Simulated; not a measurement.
A set of 12 reactions (substitution), with CCSD(T)/CBS values in kJ/mol:

```csv
reaction,ΔE
`C[O][GeH]([F])[O]C` + `CC[NH][AlH2]` → `CC[N](C)[AlH2]` + `C[O][GeH]([OH])[F]`,-24.1
`CBC(F)S` + `BN` → `BNC(F)S` + `BC`,70.0
`BC[SiH2]Cl` + HI → `Cl[SiH2]CI` + BH₃,68.3
`[SiH3]C1=C[SiH2]O1` + NH₃ → `NC1=C[SiH2]O1` + SiH₄,10.8
`[CH3][Al]([SiH3])[O][SiH3]` + `C[SiH2]SS` → `C[SiH2]SSC` + `[SiH3][O][AlH][SiH3]`,42.8
`CC#C[SiH3]` + CH₃OH → `COC#C[SiH3]` + CH₄,51.9
`CB[CH2][AlH2]` + `N[SiH2]N` → `N[SiH2]N[CH2][AlH2]` + `BC`,145.0
`[SiH3]OCI` + `BO` → `BOCO[SiH3]` + HI,18.8
`CC(=N)Cl` + HBr → `N=C(Cl)Br` + CH₄,42.8
`C[CH](C)[GeH]` + `C=C1C=C1O` → `C=C1C=C1OC` + `C[CH2][GeH]`,43.6
`COCCOCCOC` + `CC(=O)O` → `COCOC(C)=O` + `COCCOC`,19.5
`C=C(N)CBr` + NH₃ → `C=C(N)CN` + HBr,22.7
```

Gas-phase electronic energies from the program, PBE0-D4/def2-TZVP geometries. CCSD(T)/CBS is the MP2 limit (def2-TZVPP, def2-QZVPP) plus CCSD(T) − MP2 in def2-TZVPP, frozen cores. This one scheme is used for every species. DFT in def2-TZVPP. B3LYP here is the variant with VWN-RPA as its local correlation; programs differ in this. Elements past krypton have def2 core potentials. For Br, Ge, I outer-core shells are correlated without core-valence functions, which leaves a few kJ/mol of doubt a bond. Scalar relativity is left out up to krypton. One conformer a species, not always the lowest. Close contacts that the SMILES don't draw, and that count in the energies: S···B 2.17 Å in `CBC(F)S`.

Give the mean, mean absolute and largest difference (level minus CCSD(T)/CBS, kJ/mol) for: r2SCAN-D4, PBE0-D4, B3LYP-D4, ωB97X-V, ωB97M-V, B2PLYP, r2SCAN, PBE0, B3LYP, HF/def2-TZVPP, CCSD/def2-TZVPP, CCSD(T)/def2-TZVPP, HF/CBS(def2), CCSD/CBS(def2). (An estimate is asked.)

The calculation gave: 
| level | mean | mean absolute | largest |
| --- | --- | --- | --- |
| r2SCAN-D4 | -1.5 | 7.1 | -17.7 |
| PBE0-D4 | -1.8 | 5.6 | -18.4 |
| B3LYP-D4 | -4.2 | 6.0 | -12.2 |
| ωB97X-V | -5.2 | 7.3 | -16.6 |
| ωB97M-V | -2.3 | 4.8 | -12.6 |
| B2PLYP | -3.0 | 5.3 | -11.0 |
| r2SCAN | -1.4 | 7.4 | -18.4 |
| PBE0 | -1.7 | 6.4 | -20.6 |
| B3LYP | -3.9 | 8.0 | -15.7 |
| HF/def2-TZVPP | -8.5 | 15.0 | -32.3 |
| CCSD/def2-TZVPP | -2.0 | 4.8 | -13.0 |
| CCSD(T)/def2-TZVPP | -1.6 | 3.0 | -8.8 |
| HF/CBS(def2) | -8.5 | 15.0 | -32.8 |
| CCSD/CBS(def2) | -0.4 | 2.5 | -5.3 |

The largest T1 diagnostic in the set is 0.015, for `CC(=O)O` (customary mark 0.02).

CCSD(T)/CBS is a level of theory with its own doubt, and the functionals carry their triple-zeta basis error, so these figures describe this set and don't rank the functionals.

Wall times of runs on species here (2 to 23 atoms): PBE0-D4/def2-TZVPP single point (43 runs), 0.25 to 8.5 s each on 2 to 5 threads, plus one NVIDIA H100 GPU for 5 of the runs; wB97X-V/def2-TZVPP single point (43 runs), 0.75 to 15 s each on 2 to 5 threads, plus one NVIDIA H100 GPU for 5 of the runs; MP2/def2-QZVPP single point (32 runs), 4.7 to 47 s each on 2 to 5 threads, plus one NVIDIA H100 GPU for 6 of the runs; PBE0-D4/def2-TZVP vibrational analysis (31 runs), 1.7 s to 3.7 min each on 2 to 4 threads, plus one NVIDIA H100 GPU for 2 of the runs. They ran on various AMD EPYC, Arm Neoverse and Intel Xeon processors (where recorded). Some hosts and some GPUs were shared with other jobs. The program was a development build.
